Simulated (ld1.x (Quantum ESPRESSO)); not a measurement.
**U (Z = 92): ultrasoft pseudisation with PBE, scalar-relativistic reference atom.**

- Element: U
- Generator: ld1.x (Quantum ESPRESSO) 7.5
- Type: ultrasoft
- Functional: PBE
- Relativity: scalar-relativistic
- Frozen core: [Xe] 4f14 5d10
- Valence charge: 14
- Reference configuration: 5f4 6s2 6p6 6d0 7s2 7p0
- Partial waves: 6s (bound): rcut 1.90, rcutus 2.00 bohr; 7s (bound): rcut 1.90, rcutus 2.00 bohr; 6p (bound): rcut 2.40, rcutus 2.75 bohr; 7p (bound, empty): rcut 2.40, rcutus 2.75 bohr; 6d (bound, empty): rcut 2.35, rcutus 2.90 bohr; 6d channel at 2.55 Ry: rcut 2.35, rcutus 2.90 bohr; 5f (bound): rcut 2.00, rcutus 2.10 bohr; 5f channel at 1.75 Ry: rcut 2.00, rcutus 2.10 bohr
- Local potential: all-electron potential smoothed inside 2.30 bohr (lloc = -1)
- Core correction: none
- Augmentation charge: PSQ, radius 2.15 bohr

Problem. Is a potential produced?

Solution. No. ld1.x (Quantum ESPRESSO) 7.5 stopped with "find_q: problem finding q": no Bessel wave vectors were found that match the logarithmic derivative at the chosen radius.

Timing: the run behind this lasted 0.18 s of wall time on one thread (processor not recorded).
